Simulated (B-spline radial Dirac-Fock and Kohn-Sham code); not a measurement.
# Atomic SCF run for Cm

ΔSCF core binding energies without Breit or QED terms, calculated with a radial finite-basis atomic code. Keys: rel is the Hamiltonian (dirac, or spin-free x2c and nr, where L3 and M5 stand for the whole 2p and 3d shells), method is hf or an exchange,correlation pair (spin-unpolarised, also for the hole states), nuc the nuclear model, radius_factor scales its radius, rmax is the box in bohr, h the logarithmic mesh step, order the B-spline order, points the quadrature points per cell, c_factor scales the speed of light, and damp, ndamp, maxit and tol steer the iteration. The run stops when the commutator error falls below 10·tol·max(1, Z/10), or the numerical noise floor, and the energy has settled to about 1e-8 Ha; the virial ratio is −V/T.

Input (task.json):

```json
{"items": [{"Z": 96, "q": 0, "cfg": [[1, 0, 2], [2, 0, 2], [2, 1, 6], [3, 0, 2], [3, 1, 6], [3, 2, 10], [4, 0, 2], [4, 1, 6], [4, 2, 10], [4, 3, 14], [5, 0, 2], [5, 1, 6], [5, 2, 10], [5, 3, 7], [6, 0, 2], [6, 1, 6], [6, 2, 1], [7, 0, 2]], "A": 247, "rrms": 5.8153, "do": "settings", "holes": ["K", "L3", "M5"],
  "settings": [{"rel": "dirac", "method": "hf", "nuc": "fermi", "radius_factor": 1.0, "rmax": 45.0, "h": 0.3, "order": 8, "points": 10, "c_factor": 1.0, "maxit": 52, "damp": 0.97, "ndamp": 100, "tol": 1e-08}]}]}
```

Command: `python xray2_run.py task.json out`

Ground-state iterations:

```
iter   energy (Ha)        error
   1   -31302.40812219  4.37e+00
   2   -31315.38686183  6.44e-01
   3   -31316.04026042  6.27e-01
   4   -31316.64889958  6.09e-01
   5   -31317.21565963  5.90e-01
   6   -31317.74324932  5.71e-01
   7   -31318.23421495  5.50e-01
   8   -31318.69094908  5.30e-01
   9   -31319.11569890  5.10e-01
  10   -31319.51057428  4.89e-01
  11   -31319.87755540  4.69e-01
  12   -31320.21850009  4.48e-01
  13   -31320.53515080  4.29e-01
  14   -31320.82914123  4.09e-01
  15   -31321.10200258  3.90e-01
  23   -31322.67862343  2.70e-01
  31   -31323.52781772  1.96e-01
  39   -31323.97726767  1.38e-01
  47   -31324.21259069  9.60e-02
  52   -31324.29851797  7.62e-02
```

The ground state had not converged after 52 iterations, with total energy -31324.29852 Ha, virial ratio 1.79889 and highest orbital energy -0.94 eV. ΔSCF binding energies: K (1s) 129094.1 eV, L3 (2p3/2) 19045.7 eV, M5 (3d5/2) 4027.4 eV (not all states converged, so these are not final).

Task: One setting is unsound. Which, and why?

Result: damp is so close to 1 that the orbitals hardly move in each step. With the default settings (Dirac Hartree-Fock): The ground state converged in 12 iterations, with total energy -31324.48384 Ha, virial ratio 1.79877 and highest orbital energy -4.81 eV. ΔSCF binding energies: K (1s) 129094.1 eV, L3 (2p3/2) 19045.6 eV, M5 (3d5/2) 4027.3 eV.
